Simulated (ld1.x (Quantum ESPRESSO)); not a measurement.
Configuration tests for At (Z = 85) (PAW)

At, PAW, made with ld1.x (Quantum ESPRESSO) 7.5 (LDA (PZ), scalar-relativistic). Core [Kr] 4d10 4f14, reference 5s2 5p6 5d10 6s2 6p5. Waves: 5s (bound): rcut 1.00, rcutus 1.15 bohr; 6s (bound): rcut 1.00, rcutus 1.15 bohr; 5p (bound): rcut 1.45, rcutus 1.65 bohr; 6p (bound): rcut 1.45, rcutus 1.65 bohr; 5d (bound): rcut 1.25, rcutus 1.40 bohr; 5d channel at 0.45 Ry: rcut 1.25, rcutus 1.40 bohr. Local part: all-electron potential smoothed inside 1.60 bohr (lloc = -2). Core correction: Bessel-smoothed model core inside 0.55 bohr. Augmentation charge: PSQ, inside the norm-conserving radii.

Energies are relative to the spin-unpolarised reference configuration 5s2 5p6 5d10 6s2 6p5; without spin polarisation the order of configurations can differ from experiment. Spin-polarised rows fill each open shell by Hund’s rule, majority spin first.

```tsv
valence configuration	charge	ΔE all-electron (eV)	error AE − PS (meV)
5s2 5p6 5d10 6s2 6p4	+1	10.692	-4.7
5s2 5p6 5d10 6s2 6p3	+2	29.654	-13
5s2 5p6 5d10 6s2 6p2	+3	57.609	-25
5s2 5p6 5d10 6s2 6p4.5	+0.5	4.365	-1.8
5s2 5p6 5d10 6s2 6p1	+4	95.131	-37
5s2 5p6 5d9 6s2 6p6	0	34.700	-27
5s2 5p6 5d10 6s2 6p5 (spin-polarised)	0	-0.110	0.0
```

Task: What are ΔE and the potential's error for 5s2 5p6 5d10 6s2 6p4 (spin-polarised)?

Result: ΔE = 10.181 eV all-electron; the error (AE − PS) is -4.4 meV.

Task: What are ΔE and the potential's error for 5s2 5p6 5d10 6s1 6p5?

Result: ΔE = 24.333 eV all-electron; the error (AE − PS) is -6.9 meV.

Levels in the configuration 5s2 5p6 5d10 6s2 6p1:

```csv
level,all-electron (eV),pseudo (eV)
5s,-229.026,-229.024
5p,-159.090,-159.073
5d,-81.508,-81.505
6s,-58.372,-58.372
6p,-42.488,-42.478
```

The run behind this took 4.4 s of wall time on one thread (processor not recorded).
